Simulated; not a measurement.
Results of a calculation; reference values are marked as such.
The seaborgium ion Sg2+, configuration [Rn] 5f14 6d3 7s1.

Level of theory: scalar-relativistic Kohn-Sham, PBEsol, spin-polarised, spherical densities, finite nucleus; open shells are filled with parallel spins first (spin-orbit coupling, left out, can overturn this in heavy ions); Fermi nuclear charge, rms radius 5.97 fm (estimated from 0.836 A^(1/3) + 0.57 fm) (a radial shooting solver on a logarithmic mesh with Libxc functionals).

Energy parts (hartree):
part                        energy
total                  -40444.4532
kinetic                 51229.1390
electron-nucleus      -105673.3472
Hartree                 14604.5086
exchange-correlation     -604.7537

Orbitals (lengths in bohr, moments of r in powers of bohr; r(90%) holds 90 % of the orbital's charge):
orbital,occ.,eigenvalue (hartree),r(90%),<r^4>
1s up,1,-6088.167,0.0205,8.806e-08
1s down,1,-6088.166,0.0205,8.806e-08
2s up,1,-1207.321,0.0719,0.00001113
2s down,1,-1207.318,0.0719,0.00001113
2p up,3,-941.4167,0.0734,0.00001217
2p down,3,-941.4141,0.0734,0.00001217
3s up,1,-318.7458,0.174,0.0003930
3s down,1,-318.7447,0.174,0.0003930
3p up,3,-247.1445,0.189,0.0005382
3p down,3,-247.1435,0.189,0.0005382
3d up,5,-198.3593,0.179,0.0004272
3d down,5,-198.3574,0.179,0.0004272
4s up,1,-88.38960,0.362,0.007448
4s down,1,-88.38726,0.362,0.007448
4p up,3,-65.15508,0.403,0.01139
4p down,3,-65.15282,0.403,0.01139
4d up,5,-46.56850,0.425,0.01389
4d down,5,-46.56586,0.425,0.01388
4f up,7,-28.51625,0.421,0.01323
4f down,7,-28.51381,0.421,0.01323
5s up,1,-21.93500,0.712,0.1137
5s down,1,-21.92981,0.712,0.1137
5p up,3,-14.33177,0.821,0.2007
5p down,3,-14.32717,0.821,0.2006
5d up,5,-7.76405,0.957,0.3666
5d down,5,-7.75909,0.957,0.3655
5f up,7,-1.76136,1.34,1.466
5f down,7,-1.74648,1.32,1.386
6s up,1,-4.00641,1.53,2.433
6s down,1,-3.97864,1.52,2.370
6p up,3,-2.16666,1.97,6.547
6p down,3,-2.10876,1.94,6.221
6d up,3,-0.77937,3.07,37.99
6d down,0,-0.68084,3.07,38.08
7s up,1,-0.83774,3.73,84.28
7s down,0,-0.73187,3.79,90.14
7p up,0,-0.50509,5.01,269.7

The highest occupied level is 6d up at -21.208 eV. For comparison, the ionisation energy in NIST's Atomic Spectra Database is 25.8 eV (semi-empirical). In exact Kohn-Sham theory the highest level is minus the ionisation energy, but local and semilocal functionals leave it too shallow, through self-interaction and a potential that decays too fast; potentials with the right tail come closer. The density falls to 0.001 e/bohr^3 at r = 4.04 bohr. The spin density at the nucleus is 912.5 e/bohr^3 (1s 2.6, 2s -3.2, 3s 1.7, 4s 1.9, 5s 1.4, 6s -89.5, 7s 997.6). Spin moment in Bohr magnetons: 4.

Cost: the run behind this took 0.42 s on one thread (processor not recorded).
